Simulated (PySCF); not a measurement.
PySCF input (BP86/def2-SVP):

```python
from pyscf import gto, dft

mol = gto.M(
    atom='''
    C    -1.58664186    0.37584990    0.12315250
    C    -1.20105588   -1.08023296   -0.25381804
    C     0.32611411   -1.07369064   -0.44818871
    C     0.81190637    0.10471824    0.42597829
    C    -0.26821345    1.17066010    0.13285936
    N     2.15240555    0.52581073    0.17060590
    H    -2.05129711    0.40243011    1.10961106
    H    -2.30460105    0.80723904   -0.57457277
    H    -1.47707852   -1.76598344    0.54822265
    H    -1.71367993   -1.42424801   -1.15229051
    H     0.58202676   -0.86048649   -1.49061163
    H     0.80261963   -2.01520309   -0.17751167
    H     0.73728716   -0.18780989    1.47957011
    H    -0.25634316    1.98374311    0.85778995
    H    -0.07025835    1.60272856   -0.85290100
    H     2.19183000    0.79308712   -0.82144788
    ''',
    basis='def2-svp',
    charge=0,
    spin=1,
    verbose=4,
)

mf = dft.UKS(mol, xc='bp86').density_fit(auxbasis='def2-universal-jkfit')
mf.grids.level = 3
mf.conv_tol = 1e-9
mf.max_cycle = 100
mf.max_memory = 1500
mf.kernel()
if not mf.converged:
    mf = mf.newton()
    mf.kernel(mf.make_rdm1())
mo, _, stable, _ = mf.stability(return_status=True)
if not stable:
    mf.kernel(mf.make_rdm1(mo, mf.mo_occ))
    stable = mf.stability(return_status=True)[2]
mf.dip_moment()
```

From the output:

```
XC functionals = bp86
    A. D. Becke,  Phys. Rev. A 38, 3098 (1988)
    J. P. Perdew,  Phys. Rev. B 33, 8822 (1986)
    J. P. Perdew,  Phys. Rev. B 34, 7406–7406 (1986)
radial grids:
    Treutler-Ahlrichs [JCP 102, 346 (1995); DOI:10.1063/1.469408] (M4) radial grids

becke partition: Becke, JCP 88, 2547 (1988); DOI:10.1063/1.454033
pruning grids: <function nwchem_prune>
grids dens level: 3
symmetrized grids: False
atomic radii adjust function: <function treutler_atomic_radii_adjust>
small_rho_cutoff = 0
Set gradient conv threshold to 3.16228e-05
tot grids = 182576
init E= -251.311575061352
  alpha nocc = 24  HOMO = -0.247182321776152  LUMO = -0.0106075983866494
  beta  nocc = 23  HOMO = -0.311884654713878  LUMO = -0.247182321776151

WARN: HOMO -0.247182321776152 >= LUMO -0.247182321776151

cycle= 1 E= -250.974752667309  delta_E= 0.337  |g|= 0.335  |ddm|= 2.98
  alpha nocc = 24  HOMO = -0.135545141129341  LUMO = 0.0620329404997264
  beta  nocc = 23  HOMO = -0.141761639468627  LUMO = -0.0667931381139457
  HOMO = -0.135545141129  LUMO = -0.0667931381139  gap/eV = 1.87084
cycle= 2 E= -250.907260968118  delta_E= 0.0675  |g|= 0.497  |ddm|= 1.08
  alpha nocc = 24  HOMO = -0.197249065831453  LUMO = 0.0303328414668105
  beta  nocc = 23  HOMO = -0.197402029206549  LUMO = -0.121098958105757
  HOMO = -0.197249065831  LUMO = -0.121098958106  gap/eV = 2.07215
cycle= 3 E= -251.040582833659  delta_E= -0.133  |g|= 0.0661  |ddm|= 0.615
  alpha nocc = 24  HOMO = -0.21003339384547  LUMO = 0.0312109448845184
  beta  nocc = 23  HOMO = -0.212145808009929  LUMO = -0.131594817312224
  HOMO = -0.210033393845  LUMO = -0.131594817312  gap/eV = 2.13442
cycle= 4 E= -251.042113592939  delta_E= -0.00153  |g|= 0.0348  |ddm|= 0.167
  alpha nocc = 24  HOMO = -0.205282547908715  LUMO = 0.0302707192048808
  beta  nocc = 23  HOMO = -0.206679939010004  LUMO = -0.124426133241092
  HOMO = -0.205282547909  LUMO = -0.124426133241  gap/eV = 2.20022
cycle= 5 E= -251.042662178863  delta_E= -0.000549  |g|= 0.00818  |ddm|= 0.0501
  alpha nocc = 24  HOMO = -0.207143072958567  LUMO = 0.0302419889651282
  beta  nocc = 23  HOMO = -0.208167851653326  LUMO = -0.125117009923751
  HOMO = -0.207143072959  LUMO = -0.125117009924  gap/eV = 2.23204
cycle= 6 E= -251.042694594786  delta_E= -3.24e-05  |g|= 0.00172  |ddm|= 0.0149
  alpha nocc = 24  HOMO = -0.207178046558457  LUMO = 0.0302347163945331
  beta  nocc = 23  HOMO = -0.207976349864662  LUMO = -0.124902077630829
  HOMO = -0.207178046558  LUMO = -0.124902077631  gap/eV = 2.23884
cycle= 7 E= -251.04269579767  delta_E= -1.2e-06  |g|= 0.000976  |ddm|= 0.00292
  alpha nocc = 24  HOMO = -0.207161914117223  LUMO = 0.0302327705666841
  beta  nocc = 23  HOMO = -0.207911765278708  LUMO = -0.124801845949398
  HOMO = -0.207161914117  LUMO = -0.124801845949  gap/eV = 2.24113
cycle= 8 E= -251.042696220394  delta_E= -4.23e-07  |g|= 0.000231  |ddm|= 0.00121
  alpha nocc = 24  HOMO = -0.207194813445596  LUMO = 0.030241187595653
  beta  nocc = 23  HOMO = -0.207941006495336  LUMO = -0.124822398728224
  HOMO = -0.207194813446  LUMO = -0.124822398728  gap/eV = 2.24147
cycle= 9 E= -251.04269628699  delta_E= -6.66e-08  |g|= 6.15e-05  |ddm|= 0.000546
  alpha nocc = 24  HOMO = -0.207184402886439  LUMO = 0.030242305996977
  beta  nocc = 23  HOMO = -0.207933037300898  LUMO = -0.124812441882836
  HOMO = -0.207184402886  LUMO = -0.124812441883  gap/eV = 2.24146
cycle= 10 E= -251.042696283397  delta_E= 3.59e-09  |g|= 2.94e-05  |ddm|= 0.000167
  alpha nocc = 24  HOMO = -0.207186557183438  LUMO = 0.0302422948084735
  beta  nocc = 23  HOMO = -0.207934161284532  LUMO = -0.124815811245924
  HOMO = -0.207186557183  LUMO = -0.124815811246  gap/eV = 2.24142
cycle= 11 E= -251.042696283819  delta_E= -4.23e-10  |g|= 1.2e-05  |ddm|= 5.71e-05
  alpha nocc = 24  HOMO = -0.20718416032135  LUMO = 0.030241674078598
  beta  nocc = 23  HOMO = -0.207931145249026  LUMO = -0.124813776629761
  HOMO = -0.207184160321  LUMO = -0.12481377663  gap/eV = 2.24141
Extra cycle  E= -251.042696283705  delta_E= 1.14e-10  |g|= 1.92e-05  |ddm|= 3.89e-05
converged SCF energy = -251.042696283705  <S^2> = 0.75234641  2S+1 = 2.002345
uhf_internal: lowest eigs of H = [0.92778275 0.94332312 0.95834605]
<class 'pyscf.df.df_jk.DFUKS'> wavefunction is stable in the internal stability analysis
Dipole moment(X, Y, Z, Debye): -1.93484, -0.25147, -1.00795
```

The geometry given is a B3LYP-D3(BJ)/def2-TZVP minimum.
